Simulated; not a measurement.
A set of 12 reactions (group exchange), with CCSD(T)/CBS values in kJ/mol:

```
                                                                       reaction      ΔE
                  `C=C(CC)C(C)C` + `CC(=O)CC=O` → `CCC(=O)CC(C)=O` + `C=CC(C)C`   -30.5
                            `[GaH2][Te][GeH3]` + CH₄ → `C[Te][GeH3]` + `[GaH3]`   176.6
`FC[SiH2][InH2]` + `C[S][In]([CH3])[F]` → `C[S][In]([CH3])[SiH2][InH2]` + `FCF`    41.8
                            `CCC[AsH2]` + `C[SiH2]C` → `C[SiH2]C[AsH2]` + `CCC`     0.2
                         `C=CCC1CO1` + `F[SiH2]Cl` → `C=CC[SiH](F)Cl` + `C1CO1`   -34.0
                      `BCS[SiH2]C` + `C/C=C(\N)F` → `B/C=C(/N)F` + `CCS[SiH2]C`   -58.9
          `[CH3][SnH]([F])[BH]Cl` + `C=CBr` → `ClBBr` + `C=[CH][SnH]([CH3])[F]`  -131.0
             `ClC[CH2][GeH3]` + `C=N[SiH2]F` → `C=N[SiH](F)CCl` + `[CH3][GeH3]`   -37.4
                                      `C=C(CC)C(C)C` + CH₄ → `CC(C)C` + `C=CCC`    15.4
                        `FC[SiH2][InH2]` + `N=CO` → `[SiH3][InH2]` + `O/C=N/CF`    18.4
`C/C([SiH3])=C\O` + `C[O][Zn][O][SiH3]` → `[SiH3][O][Zn][O][SiH3]` + `CC(C)=CO`  -177.6
                 `N=C[SiH2][GeH2][F]` + CH₃OH → `N=C[SiH2]O` + `[CH3][GeH2][F]`  -187.6
```

Program: an electronic-structure code. Geometries: PBE0-D4/def2-TZVP. ΔE: electronic, gas phase. CCSD(T)/CBS is the MP2 limit (def2-TZVPP, def2-QZVPP) plus CCSD(T) − MP2 in def2-TZVPP, frozen cores. This one scheme is used for every species. Double bonds are as drawn, so ΔE can hold a change between cis and trans. DFT in def2-TZVPP. B3LYP here is the variant with VWN-RPA as its local correlation; programs differ in this. def2 core potentials past Kr. For As, Br, Ga, Ge, In, Sn, Te outer-core shells are correlated without core-valence functions, which leaves a few kJ/mol of doubt a bond. Scalar relativity is left out up to krypton. Each species was taken in one conformer, which may not be the lowest.

**Question.** Give the mean, mean absolute and largest difference (level minus CCSD(T)/CBS, kJ/mol) for: PBE-D4, r2SCAN-D4, PBE0-D4, ωB97X-V, ωB97M-V, B2PLYP, PBE, B3LYP, CCSD/def2-TZVPP, CCSD(T)/def2-TZVPP, HF/def2-QZVPP, SCS-MP2/def2-QZVPP, HF/CBS(def2), CCSD/CBS(def2). (Estimate.)

**Answer.** The program gave:
```json
{"level": "PBE-D4", "mean": "2.7", "mean absolute": "8.7", "largest": "29.1"}
{"level": "r2SCAN-D4", "mean": "-0.7", "mean absolute": "5.3", "largest": "-13.3"}
{"level": "PBE0-D4", "mean": "0.3", "mean absolute": "7.1", "largest": "19.0"}
{"level": "ωB97X-V", "mean": "0.5", "mean absolute": "4.5", "largest": "8.1"}
{"level": "ωB97M-V", "mean": "-0.4", "mean absolute": "3.2", "largest": "6.2"}
{"level": "B2PLYP", "mean": "-0.8", "mean absolute": "4.0", "largest": "8.5"}
{"level": "PBE", "mean": "2.2", "mean absolute": "9.2", "largest": "27.1"}
{"level": "B3LYP", "mean": "0.0", "mean absolute": "7.7", "largest": "-13.0"}
{"level": "CCSD/def2-TZVPP", "mean": "-1.4", "mean absolute": "2.3", "largest": "-7.4"}
{"level": "CCSD(T)/def2-TZVPP", "mean": "-0.8", "mean absolute": "2.2", "largest": "-7.9"}
{"level": "HF/def2-QZVPP", "mean": "-5.1", "mean absolute": "8.2", "largest": "-20.5"}
{"level": "SCS-MP2/def2-QZVPP", "mean": "-1.2", "mean absolute": "3.1", "largest": "-9.4"}
{"level": "HF/CBS(def2)", "mean": "-5.1", "mean absolute": "8.3", "largest": "-20.6"}
{"level": "CCSD/CBS(def2)", "mean": "-0.6", "mean absolute": "1.6", "largest": "-4.0"}
```

The largest T1 diagnostic in the set is 0.016, for `C[O][Zn][O][SiH3]` (customary mark 0.02).

CCSD(T)/CBS is a level of theory with its own doubt, and the functionals carry their triple-zeta basis error, so these figures describe this set and don't rank the functionals.

Wall times of runs on species here (4 to 21 atoms): PBE-D4/def2-TZVPP single point (45 runs), 0.3 to 9 s each on 2 to 4 threads, plus one NVIDIA H100 GPU for 7 of the runs; r2SCAN-D4/def2-TZVPP single point (45 runs), 0.6 to 9 s each on 2 to 4 threads, plus one NVIDIA H100 GPU for 7 of the runs; wB97X-V/def2-TZVPP single point (45 runs), 0.75 to 13 s each on 2 to 4 threads, plus one NVIDIA H100 GPU for 7 of the runs; MP2/def2-QZVPP single point (37 runs), 4.4 to 40 s each on 2 to 4 threads, plus one NVIDIA H100 GPU for 5 of the runs; CCSD(T)/def2-QZVPP single point (6 runs), 4.8 s to 9.2 min each on 2 threads, plus one NVIDIA H100 GPU for one of the runs; PBE0-D4/def2-TZVP vibrational analysis (38 runs), 1.7 s to 5.1 min each on 2 to 4 threads, plus one NVIDIA H100 GPU for 3 of the runs. They ran on various AMD EPYC, Arm Neoverse and Intel Xeon processors (where recorded). Some hosts and some GPUs were shared, and the program was a development build.
